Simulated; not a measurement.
Reactions of `NB[SiH2]N`.

Computed with an electronic-structure code on PBE0-D4/def2-TZVP structures; ΔE is electronic, products minus reactants. CCSD(T)/CBS adds triple-zeta CCSD(T) − MP2 to the extrapolated MP2 energy (def2 sets, frozen cores). This one scheme is used for every species. Functionals use def2-TZVPP. B3LYP here is the variant with VWN-RPA as its local correlation; programs differ in this. Each species was taken in one conformer, which may not be the lowest.

```tsv
reaction	CCSD(T)/CBS(def2) (kJ/mol)
`NB[SiH2]N` + NH₃ → `NBN` + `N[SiH3]`	-114
`NB[SiH2]N` → `BN` + `N[SiH]`	?
`NB[SiH2]N` + `N[SiH](O)F` → `N[SiH2]O[SiH](N)F` + `BN`	-157
`NB[SiH2]N` + `COC(=N)Cl` → `N=C(Cl)BN` + `CO[SiH2]N`	-195
```

Q: Fill in the missing values. (Estimate.)

A: The calculation gave: `NB[SiH2]N` → `BN` + `N[SiH]`: +126.3 kJ/mol.

Largest T1 diagnostic: 0.015, for `N[SiH]`.

Wall-clock times of runs on species here: PBE0-D4/def2-TZVP vibrational analysis (9 runs), 7.5 s to 3.2 min each. They ran on 2 to 4 threads of various AMD EPYC and Arm Neoverse processors (where recorded). Some shared hosts; development build.
